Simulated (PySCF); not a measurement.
# At: ionisation energy

At [Xe] 4f14 5d10 6s2 6p5 [6p1/2^2 6p3/2^3, M_J = 3/2] → At⁺ [Xe] 4f14 5d10 6s2 6p4 [6p1/2^2 6p3/2^2, M_J = 2], as a difference of total energies. All numbers are calculated (PySCF 2.14, the two-component X2C-1e Hamiltonian, in x2c-TZVPPall-2c (11s11p9d3f, 110 functions)). Correlated levels: [Kr] 4d10 4f14 frozen; the 24 highest virtual spinors dropped. "Screened" scales the spin-orbit matrix elements by Boettger's factors to mimic the two-electron term; Breit and QED terms are absent.

**Question.** Order these methods by the ionisation energy they give, lowest first.
A. GHF (screened spin-orbit)
B. GMP2 (screened spin-orbit)
C. GHF (spin-free)
D. GMP2 (spin-free)

**Answer.** A (8.258 eV), C (8.965 eV), B (9.094 eV), D (9.783 eV).

The spin-free rows relax to the high-spin LS determinant and lack the spin-orbit shift.

Errors of the correlated levels include the incompleteness of this basis and the frozen core.

The labels give the starting determinants; with spin-orbit coupling the two ends relaxed to ⟨J²⟩ = 3.76, ⟨L²⟩ = 2.29, ⟨S²⟩ = 1.03 and ⟨J²⟩ = 6.03, ⟨L²⟩ = 3.07, ⟨S²⟩ = 1.84.

For comparison: 9.318 eV (measured; NIST Atomic Spectra Database, ionization energies).
